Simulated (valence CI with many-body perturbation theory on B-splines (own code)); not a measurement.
Results of a calculation; reference values are marked as such.
**Sensitivity of CI+MBPT for Hs XLVI**

Level of theory: relativistic CI+MBPT: three valence electrons over a frozen Dirac-Fock core [Kr] 4d10 4f14, a basis of 6 s, 6 p, 5 d, 3 f, 1 g functions for each j, with the one-electron correlation potential Σ1, the two-electron term Σ2, the three-electron term Σ3, Breit, model QED; selected CI, second order for the rest, scaled by the run's own slope (own B-spline code, finite nucleus).

The last digits are not significant, and no measured levels were compared; by estimate large intervals hold to a few tenths of a per cent, small ones and those within an open d or f shell to about a per cent. The list stops below the first excitations out of the core. The start configuration was taken from a lighter ion of the sequence.

The reference run has the lowest level (5s^2 5p1/2) J=1/2 and an ionisation energy of 2017.26 eV. Its largest variational space holds 1666 state functions.

Levels are named by their leading jj configuration (3d3/2^4 stands for four electrons in 3d with j = 3/2), which in mixed levels can hold well under half, so a name can repeat and another be missing. Letters in brackets count levels of one name in rising energy.

Changed runs:
A. size limit of the variational space 10000 → 3000; shift of the energy in Σ1 (hartree) 0 → -38.4
B. shift of the energy in Σ1 (hartree) 0 → -38.4; factor on the speed of light 1 → 10; QED terms on → off
C. highest l in the core sums 6 → 5
D. box radius (bohr) 3.2463 → 0.7 (bad on purpose)

Excitation energies of the reference run in cm⁻¹, and shifts in cm⁻¹:

```tsv
Level	Reference	A	B	C
(5s 5p1/2^2) J=1/2	836680	+5548	-277073	+90
(5s^2 5p3/2) J=3/2	1724640	-7939	-1714002	+258
(5s 5p1/2 5p3/2) J=3/2 [a]	2466870	-2388	-1903380	+357
(5s 5p1/2 5p3/2) J=5/2	2526140	-2439		+351
(5s 5p1/2 5p3/2) J=3/2 [b]	2597610	-2535	-1928946	+343
(5s 5p1/2 5p3/2) J=1/2	2602820	-2395		+348
Ionisation energy (eV)	2017.26	-2.00	-257.43	+0.14
```

A blank means that the level has no clear partner in that run.

Run D: It gave no result. The program said: "need at least one array to concatenate".

Time and hardware: 5 timed runs behind this (1 unconverged or failed) lasted 25 to 41 s of wall time each (median 40 s), on one thread of Intel Xeon 6975P-C (Granite Rapids). The hosts were shared with other jobs.
